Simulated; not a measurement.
Reactions of `C=C(C)CN`.

Program: an electronic-structure code. Geometries: PBE0-D4/def2-TZVP. ΔE: electronic, gas phase. CBS: MP2 limit from def2 TZ/QZ plus the TZ coupled-cluster correction, frozen cores. This one scheme is used for every species. DFT in def2-TZVPP. Elements past krypton have def2 core potentials. For I, Se outer-core shells are correlated without core-valence functions, which leaves a few kJ/mol of doubt a bond. Scalar relativity is left out up to krypton. Each species was taken in one conformer, which may not be the lowest.

```
                                     reaction  ωB97X-V (kcal/mol)  MP2/CBS(def2) (kcal/mol)
         `C=C(C)CN` + HI → `C=C(C)I` + CH₃NH₂                 5.1                       1.4
     `C=C(C)CN` + H₂Se → `C=C([SeH])CN` + CH₄                -0.2                      -3.2
          `C=C(C)CN` + H₂S → `C=C(C)CS` + NH₃                -5.8                      -8.6
`C=C(C)CN` + `[SiH3]P` → `NC[SiH2]P` + `C=CC`                -1.7                      -2.0
```

**Question.** Give the CCSD(T)/CBS values in the same order. (Best estimate.)

**Answer.** The calculation gave: 3.1, -1.3, -7.1, -2.1 kcal/mol.

Largest T1 diagnostic: 0.013, for `[SiH3]P`.

Wall-clock times of runs on species here (2 to 14 atoms): PBE0-D4/def2-TZVPP single point (13 runs), 0.25 to 4.7 s each; PBE0-D4/def2-TZVP relaxation (13 runs), 0.6 to 57 s each. They ran on 2 to 4 threads of various AMD EPYC, Arm Neoverse and Intel Xeon processors (where recorded). Some hosts were shared, and the program was a development build.
